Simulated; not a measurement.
A nudged elastic band was laid between two geometries of BrH + FGeH3 (7 atoms, charge 0, multiplicity 1).

These are results of an electronic-structure code, RKS PBE-D4/def2-SVP, not measurements.

```json
{
  "movable images": "7",
  "climbing image": "yes",
  "spring": "5.0 eV/Å²",
  "optimiser": "quadratic models (default)",
  "start path": "through a guess of the saddle point",
  "force threshold": "0.03 eV/Å",
  "iteration limit": "60",
  "end points": "relaxed"
}
```

First end point:

```xyz
7
Properties=species:S:1:pos:R:3
Ge 0.396 -0.186 0.006
H 0.782 -0.602 1.443
H 1.591 0.379 -0.797
F -0.724 1.200 0.176
H -0.384 -1.274 -0.765
Br -3.081 -0.103 1.937
H -2.163 0.704 1.152
```

Last end point:

```xyz
7
Properties=species:S:1:pos:R:3
Ge -0.608 0.401 -0.377
H 0.475 -1.296 2.401
H 0.641 1.051 0.255
F -0.869 1.191 -1.922
H -0.556 -1.119 -0.652
Br -2.449 0.860 0.949
H -0.216 -0.971 2.498
```

Which bonds break or form, and what moves?

Bonds broken: Ge1–H2, Br6–H7. Bonds formed: Ge1–Br6, H2–H7. BrH + FGeH3 becomes BrFGeH2 + H2.

Give the energies along the band, and the barrier.

The run converged. The highest image is number 4 of 0 to 8, 1.55 eV above the first end and 1.95 eV above the last; the last end lies 0.40 eV below the first. A vibrational analysis at the climbing image gives one clearly imaginary mode, 870i cm⁻¹: a first-order saddle point. The orbitals stay closed-shell, which can raise the energy where a bond breaks towards radicals; this wasn't checked here.

| image | path coordinate (Å) | energy (eV) | Ge1–H2 (Å) | Br6–H7 (Å) | Ge1–Br6 (Å) |
| --- | --- | --- | --- | --- | --- |
| 0 | 0.00 | 0.00 | 1.54 | 1.45 | 3.98 |
| 1 | 0.87 | 0.11 | 1.55 | 1.44 | 4.06 |
| 2 | 1.73 | 0.25 | 1.56 | 1.44 | 4.02 |
| 3 | 2.60 | 0.56 | 1.58 | 1.47 | 3.40 |
| 4 | 3.47 | 1.55 | 1.79 | 1.73 | 2.80 |
| 5 | 4.08 | 0.67 | 2.12 | 2.10 | 2.49 |
| 6 | 4.69 | -0.09 | 2.53 | 2.44 | 2.35 |
| 7 | 5.30 | -0.36 | 2.98 | 2.84 | 2.32 |
| 8 | 5.91 | -0.40 | 3.43 | 3.28 | 2.31 |

What is the geometry of the highest image?


```xyz
7
Properties=species:S:1:pos:R:3
Ge -0.174 0.073 -0.063
H 0.068 -0.641 1.559
H 1.304 0.549 -0.018
F -0.882 1.437 -0.922
H -0.580 -1.235 -0.768
Br -2.442 0.318 1.568
H -0.876 -0.383 1.795
```

What are the harmonic wavenumbers there?

870i, 114, 156, 300, 525, 674, 733, 741, 813, 902, 936, 1362, 1781, 2062, 2143 cm⁻¹.

Run time: 100 s on 2 threads of Intel(R) Xeon(R) 6975P-C (Granite Rapids), on a shared host, peak memory 0.16 GiB.
